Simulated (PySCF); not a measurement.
C6H14B, doublet, geometry from GFN2-xTB; PySCF with M06L/STO-3G.

A correct input:

PySCF was given this input:
```python
from pyscf import gto, scf, dft

mol = gto.M(
    atom='''
C    -0.81571304    1.49644311    0.49606975
C    -1.12370946    1.19925143   -0.87889224
B     0.01647518    0.17386727   -0.17679816
C    -0.40761165   -1.29009994    0.31421437
C    -1.89625439   -1.64115957    0.27361715
C     1.53991635    0.43359044   -0.60280714
C     2.57255751   -0.06594262    0.41533499
H    -0.18869520    2.34297524    0.72671335
H    -1.52628180    1.23578382    1.26398046
H    -0.72690411    1.83987995   -1.65112825
H    -2.07066148    0.74139282   -1.11428056
H     0.13287451   -2.04684031   -0.26230496
H    -0.06467319   -1.42339307    1.34681979
H    -2.26508282   -1.63211672   -0.75005955
H    -2.06893838   -2.63598655    0.68182680
H    -2.48365403   -0.93469187    0.85640922
H     1.74918646   -0.07210133   -1.55179763
H     1.72785621    1.49541898   -0.78299625
H     3.58630885    0.14011116    0.07582495
H     2.42691532    0.42566764    1.37473219
H     2.47426198   -1.13793348    0.56502969
''',
    basis='sto-3g',
    spin=1,
    verbose=5,
)

mf = dft.UKS(mol)
mf.xc = 'm06l'
mf.kernel()
```

It converges to -258.62790 Eh.

Edit:
```diff
-C    -1.12370946    1.19925143   -0.87889224
+C    -1,12370946    1.19925143   -0.87889224
```

**Question.** Predict the outcome of the edited job.

**Answer.** A coordinate of atom 2 has a decimal comma. PySCF reads the comma as a separator and puts this carbon at (-1, 12370946, 1.199) Å, far from the rest of the molecule. On that geometry the run doesn't converge: `SCF not converged.`.

Edit:
```diff
     spin=1,
+    charge=1,
 )
```

**Question.** What does the program do after this edit?

**Answer.** The charge was typed as 1. The program stops before any SCF cycle: `RuntimeError: Electron number 54 and spin 1 are not consistent`.

Edit:
```diff
 mf.xc = 'm06l'
+mf.max_cycles = 200
+mf.conv_tol = 1e-2
 mf.kernel()
```

**Question.** Predict the outcome of the edited job.

**Answer.** mf.max_cycles is no attribute (max_cycle is), and conv_tol is loose. The run ends without an error and gives nearly the same energy, 47.0 µEh from the correct input's -258.62790 Eh.

Edit:
```diff
 mf = dft.UKS(mol)
-mf.xc = 'm06l'
+mf0 = mf
+mf = mf0.density_fit(auxbasis='def2-universal-jkfit')
+mf0.xc = 'm06l'
 mf.kernel()
```

**Question.** What does the program do after this edit?

**Answer.** xc was set on the first object after density_fit() had made a second one. The run ends without an error, but with the wrong result: -256.18152 Eh against -258.62790 Eh for the correct input (2.45 Eh). Signs: functional in use LDA,VWN in place of m06l.
